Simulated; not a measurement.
Input (CCSD(T)/aug-cc-pVDZ):

Input:
```yaml
crystal:
  periodic: [false, false, false]
  atoms:
    - {symbol: C, position_ang: [-0.90460423, -0.84732698, 0.11065920]}
    - {symbol: C, position_ang: [-1.06018108, 0.61470875, -0.21602431]}
    - {symbol: C, position_ang: [0.15747036, 0.12761119, 0.49611742]}
    - {symbol: N, position_ang: [1.44757121, 0.09578820, -0.26068901]}
    - {symbol: H, position_ang: [-0.71084687, -1.52651156, -0.71038905]}
    - {symbol: H, position_ang: [-1.48809910, -1.27667292, 0.91219987]}
    - {symbol: H, position_ang: [-1.75324154, 1.21500696, 0.35544829]}
    - {symbol: H, position_ang: [-0.96997087, 0.90861000, -1.25450300]}
    - {symbol: H, position_ang: [0.33551045, 0.37797384, 1.53179942]}
    - {symbol: H, position_ang: [1.91776843, 1.00575094, -0.23487798]}
    - {symbol: H, position_ang: [2.08906113, -0.60397470, 0.12480599]}
    - {symbol: H, position_ang: [1.29070966, -0.14065778, -1.24417437]}
basis:
  gaussian:
    orbitals: aug-cc-pVDZ
total_charge: 1
magnetization: {spin_polarized: false}
correlation: {method: ccsd_t, electrons: outside_noble_gas}
output: {forces: true}
```

End of the output:

```
WARN dft: RAYON_NUM_THREADS=4 ignored (pool sized by the plan → 4); use --threads N
Functional definition: HF
integrals: 0.56 GiB planned
1614 factors; integrals over basis functions are off by at most 7.3e-4 eV
mean field: 0.71 GiB planned
mean field evaluation 1: about -4686.1376 eV, gradient 5.3e1 eV
mean field evaluation 2: about -4686.1367 eV, gradient 5.3e1 eV
mean field evaluation 4: about -4693.1344 eV, gradient 3.6e0 eV
mean field evaluation 8: about -4693.1855 eV, gradient 2.0e-4 eV
mean field evaluation 16: about -4693.1868 eV, gradient 2.3e-1 eV
mean field -4693.18545132 eV, -172.4713841807 hartree, gradient 1.7e-6 eV, S^2 0.000000; 0 other end points of the search recorded, 0 dependent functions left out
4 core orbitals not correlated
reference -4693.18545132 eV, -172.4713841807 hartree; 12, 12 occupied and 148, 148 virtual orbitals, 1614 factors
densities: 3.37 GiB planned
second order -16.50992674 eV of doubles, -0.00000000 eV of singles
coupled cluster: 1.70 GiB planned
cycle   1  -17.29566798 eV  change   -7.9e-1 eV  update   7.6e-2
cycle   2  -17.72605730 eV  change   -4.3e-1 eV  update   2.2e-2
cycle   3  -17.78323727 eV  change   -5.7e-2 eV  update   7.5e-3
cycle   4  -17.78399219 eV  change   -7.5e-4 eV  update   1.9e-3
cycle   5  -17.78494949 eV  change   -9.6e-4 eV  update   5.4e-4
cycle   6  -17.78513212 eV  change   -1.8e-4 eV  update   1.4e-4
cycle   7  -17.78510994 eV  change    2.2e-5 eV  update   4.3e-5
cycle   8  -17.78511227 eV  change   -2.3e-6 eV  update   1.2e-5
perturbative correction -0.58293377 eV, -0.0214224210 hartree
the calculation of the forces begins
Total energy: -4711.55349736 eV, -173.1463974223 hartree
Atom 0 at    -0.904604    -0.847327     0.110659 Å, force    -0.216705    -0.536126    -0.017892 eV/Å
Atom 1 at    -1.060181     0.614709    -0.216024 Å, force    -0.318793     0.423249    -0.232259 eV/Å
Atom 2 at     0.157470     0.127611     0.496117 Å, force     0.666671     0.106325     0.158355 eV/Å
Atom 3 at     1.447571     0.095788    -0.260689 Å, force    -0.044696     0.003131     0.035300 eV/Å
Atom 4 at    -0.710847    -1.526512    -0.710389 Å, force     0.112730    -0.284032    -0.391224 eV/Å
Atom 5 at    -1.488099    -1.276673     0.912200 Å, force    -0.257772    -0.170363     0.374723 eV/Å
Atom 6 at    -1.753242     1.215007     0.355448 Å, force    -0.303226     0.256798     0.279276 eV/Å
Atom 7 at    -0.969971     0.908610    -1.254503 Å, force     0.070895     0.109110    -0.479069 eV/Å
Atom 8 at     0.335510     0.377974     1.531799 Å, force     0.064738     0.108256     0.453656 eV/Å
Atom 9 at     1.917768     1.005751    -0.234878 Å, force     0.116604     0.224518     0.003282 eV/Å
Atom 10 at     2.089061    -0.603975     0.124806 Å, force     0.158994    -0.173836     0.092292 eV/Å
Atom 11 at     1.290710    -0.140658    -1.244174 Å, force    -0.049440    -0.067030    -0.276439 eV/Å
Dipole moment:     0.959116     0.061208    -0.182833 e Å
```
